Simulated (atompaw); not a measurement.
Ranking PAW (atompaw) potentials for Lr

All share these settings but for the change named:

```
Element                 : lawrencium (Lr)
Generator               : atompaw 4.2.0.5
Type                    : PAW
Functional              : PBE
Relativity              : scalar-relativistic
Frozen core             : [Xe] 4f14 5d10
Valence charge          : 25
Reference configuration : 5f14 6s2 6p6 6d0 7s2 7p0.5 (charge +0.5)
Partial waves           : 6s (bound): rc 1.50 bohr; 7s (bound): rc 1.85 bohr; 6p (bound): rc 2.05 bohr; 7p (bound): rc 3.00 bohr; 6d (bound, empty): rc 3.00 bohr; 6d channel at 2.45 Ry: rc 3.00 bohr; 5f (bound): rc 0.90 bohr; 5f channel at 1.5 Ry: rc 0.90 bohr
Local potential         : bessel scheme, radius 2.20 bohr
Core correction         : smooth core density matched at 2.65 bohr
Augmentation charge     : sinc compensation charge, radius 2.60 bohr; PAW radius 3.00 bohr; waves and projectors: modrrkj vanderbiltortho
```

Cutoff: the first of the cutoffs (Ry, on a coarse ladder) from which the occupation-weighted sum of valence levels, in a spherical-Bessel basis at the reference potential, stays within 10 and 1 mRy of its value at 400 Ry; the density cutoff is not measured.

The base gives 160 Ry.

Of 10 variants that were run, those that failed, showed a ghost or another fault, or gave nearly equal values are left out.

A variant can come out equal or close to the base.

**Question.** Rank these variants from softest to hardest (loose cutoff).
A. core [Xe] 4f14 5d10 5f14, valence charge 11; reference 6s2 6p6 6d1 7s2 7p0; waves now 6s (bound): rc 2.15 bohr; 7s (bound): rc 1.85 bohr; 6p (bound): rc 2.40 bohr; 7p (bound): rc 3.00 bohr; 6d (bound): rc 3.00 bohr; 6d channel at 4.3 Ry: rc 3.00 bohr; local potential bessel scheme, radius 2.80 bohr; core correction smooth core density matched at 1.80 bohr; augmentation sinc compensation charge, radius 3.00 bohr; PAW radius 3.00 bohr; waves and projectors: modrrkj vanderbiltortho
B. augmentation sinc compensation charge, radius 2.60 bohr; PAW radius 3.00 bohr; waves and projectors: custom rrkj vanderbiltortho
C. functional LDA (PW92)

**Answer.** A (18 Ry), C (160 Ry), B (260 Ry).

Timing: 4 timed runs behind this took 10 to 61 s of wall time each, on one thread (processor not recorded).
